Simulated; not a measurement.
The table gives one normalised radial function P(r) = r R(r) of Np42+ in [Kr] 4d10 4f5 (r in bohr). All-electron calculation, non-relativistic Kohn-Sham, PBE, spin-polarised, spherical densities, point nucleus; open shells are filled with parallel spins first (spin-orbit coupling, left out, can overturn this in heavy ions); relativity is left out, which matters for an element this heavy. Program: a radial shooting solver on a logarithmic mesh with Libxc functionals.

| r | P |
|---|---|
| 0.0007903 | 0.0000 |
| 0.001029 | 0.0000 |
| 0.001329 | 0.0000 |
| 0.001717 | 0.0000 |
| 0.002218 | 0.0000 |
| 0.002888 | 0.0000 |
| 0.003731 | 0.0000 |
| 0.004819 | 0.0000 |
| 0.006225 | 0.0001 |
| 0.008106 | 0.0002 |
| 0.01047 | 0.0005 |
| 0.01353 | 0.0012 |
| 0.01747 | 0.0031 |
| 0.02275 | 0.0080 |
| 0.02939 | 0.0193 |
| 0.03796 | 0.0447 |
| 0.04904 | 0.0991 |
| 0.06386 | 0.2115 |
| 0.08249 | 0.4099 |
| 0.1066 | 0.7272 |
| 0.1376 | 1.1578 |
| 0.1792 | 1.6299 |
| 0.2315 | 1.9320 |
| 0.2991 | 1.8871 |
| 0.3863 | 1.4529 |
| 0.503 | 0.8121 |
| 0.6498 | 0.3136 |
| 0.8394 | 0.0734 |
| 1.084 | 0.0089 |
| 1.412 | 0.0004 |
| 1.824 | 0.0000 |

Which n and l does it have? It may be an empty orbital.

Answer. n = 4, l = 3: the number of nodes gives n - l - 1 = 0, the rise at small r (about r^(l+1)) gives l, and the extent must fit the shell. The curve is that of 4f up; the table hardly tells the two spins apart. 4f up: eigenvalue -1986.6 eV, 0 radial nodes, <r> = 0.300 bohr, 90 % of the charge inside 0.449 bohr.

Timing: the run behind this took 0.15 s of wall time on one thread (processor not recorded).
